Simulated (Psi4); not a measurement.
H3Cl3OSiTi, triplet, at a GFN2-xTB geometry (such geometries of metal compounds can be far from the true shape). The molecule is Ti(Cl)3(OSiH3), with d0 Ti(IV), so its ground state is a closed-shell singlet and the triplet run here is an excited state.

The Psi4 input:
```
memory 2 GB

molecule {
0 3
  Ti   -0.04057289    0.34722323    0.06469594
  Cl   -0.90609797    2.23164855    0.81235588
  Cl    0.34105284   -0.50987208    2.05944170
  Cl   -1.82427451   -0.22020241   -1.10388905
  O     1.29011919   -0.30758587   -0.90881688
  Si    1.80116021   -1.73649095   -1.39436804
  H     3.18518706   -1.88985918   -0.88816308
  H     1.87296690   -1.68040312   -2.87350873
  H     0.91568726   -2.82384729   -0.92439606
}

set basis sto-3g
set reference uks

energy('pbe0')
print_variables()
```

Problem. What does this run give for the total energy, dipole moment, number of basis functions?

Solution. 
```
Item                                Result
-------------------------  ---------------
total energy               -2567.855610 Ha
dipole moment                       5.08 D
number of basis functions               62
```

These values belong to the state on which the SCF converged, which isn't shown to be the lowest.
